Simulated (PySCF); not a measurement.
Several orderings of computed values.

All species are isolated and taken at one optimised geometry, non-relativistic unless stated. Electronic properties by PySCF.

The conformers computed, where there is a choice (atom-mapped SMILES and torsion angles):
- `[CH2:1]=[CH:2][Si:3]1([CH:4]=[CH2:5])[O:6][C:7](=[O:8])[C:9](=[O:10])[O:11]1`: C1–C2–Si3–C4 -28°, C2–Si3–C4–C5 -21°
- `[CH3:1][O:2][CH2:3][O:4][SiH2:5][P:6]([SiH3:7])[SiH3:8]`: C1–O2–C3–O4 -70°, O2–C3–O4–Si5 -48°, C3–O4–Si5–P6 175°, O4–Si5–P6–Si7 66°
- `[CH2:1]=[P:2]1([CH2:3][CH3:4])[CH:5]=[CH:6][CH2:7][CH:8]=[CH:9]1`: C1–P2–C3–C4 -171°
- `[CH2:1]=[CH:2][P:3]=[C:4]=[C:5]([CH3:6])[CH:7]([CH3:8])[CH3:9]`: C1–C2–P3–C4 178°, C4–C5–C7–C8 31°
- `[CH3:1][CH2:2][N:3]([CH3:4])[P:5]([CH3:6])[CH2:7][PH2:8]`: C1–C2–N3–C4 -72°, C2–N3–P5–C6 62°, N3–P5–C7–P8 99°, H–P8–C7–P5 156°, H–P8–C7–P5 64°
- `[CH2:1]=[CH:2][CH2:3][CH2:4][O-:5]`: C1–C2–C3–C4 -97°, C2–C3–C4–O5 180°
- `[CH2:1]=[CH:2][C:3]1=[C:4]([CH:5]([CH3:6])[CH3:7])[P:8]1[CH3:9]`: C1–C2–C3–C4 -178°, C3–C4–C5–C6 0°
- `[cH:1]1[cH:2][n-:3][c:4]([CH:5]2[CH2:6][CH2:7]2)[n:8]1`: N3–C4–C5–C6 137°

The conformers of `C#CPC1CCCCC1` and `C#CP1Cc2ccccc2C1` aren't listed.

Question: Rank by HOMO energy, highest first (PBE0/pcSseg-1 at GFN2-xTB geometries).
A. `C=CP=C=C(C)C(C)C`
B. `C=P1(CC)C=CCC=C1`
C. `C#CPC1CCCCC1`
D. `C=C[Si]1(C=C)OC(=O)C(=O)O1`
E. `COCO[SiH2]P([SiH3])[SiH3]`
F. `CC1=CP=CC2=CC=CC=C12`

Answer: B (-5.00 eV), F (-6.45 eV), A (-6.61 eV), C (-6.85 eV), E (-7.11 eV), D (-8.18 eV).

Question: Rank by HOMO–LUMO gap, highest first (PBE0/pcSseg-1 at GFN2-xTB geometries).
A. `P(CP)(C)N(C)CC`
B. `C=CP=C=C(C)C(C)C`
C. `c1c2CP(C#C)Cc2ccc1`
D. `Cc1cpcc2ccccc12`

Answer: C (6.50 eV), A (6.11 eV), B (5.29 eV), D (4.63 eV).

Q: Give the two extremes of that set in kcal/mol.

A: `Cc1cpcc2ccccc12`: 107 kcal/mol; `C#CP1Cc2ccccc2C1`: 150 kcal/mol.

Question: Rank by smallest rotational constant, highest first (GFN2-xTB).
A. `c12c(C)cpcc2cccc1`
B. `C=CCC[O-]`
C. `C1(CC1)c1[n-]ccn1`
D. `COCO[SiH2]P([SiH3])[SiH3]`
E. `C=P1(CC)C=CCC=C1`
F. `C=CC1=C(C(C)C)P1C`

Answer: B (2.298 GHz), C (1.328 GHz), E (1.063 GHz), F (0.732 GHz), A (0.583 GHz), D (0.420 GHz).

Q: By how much do the two ends of that ranking differ?

A: By 1.878 GHz, between `C=CCC[O-]` and `COCO[SiH2]P([SiH3])[SiH3]`.

Question: Rank by dipole moment, lowest first (PBE0/pcSseg-1 at GFN2-xTB geometries).
A. `CCN(C)P(C)CP`
B. `C1=CP(CC)(C=CC1)=C`
C. `CC1=PC=CC2=CC=CC=C21`
D. `[Si]1(C=C)(OC(C(=O)O1)=O)C=C`
E. `COCO[SiH2]P([SiH3])[SiH3]`

Answer: E (0.98 D), A (1.51 D), C (1.88 D), B (3.99 D), D (7.32 D).

Q: Give the two extremes of that set in atomic units.

A: `COCO[SiH2]P([SiH3])[SiH3]`: 0.39 au; `C=C[Si]1(C=C)OC(=O)C(=O)O1`: 2.88 au.

Cost: 12 timed runs behind this (PBE0/pcSseg-1 NMR shielding; inputs of 12 to 23 atoms) took 12 s to 3.2 min of wall time each (median 61 s), on one thread of various Arm Neoverse and Intel Xeon processors (where recorded). Some hosts were shared with other jobs.
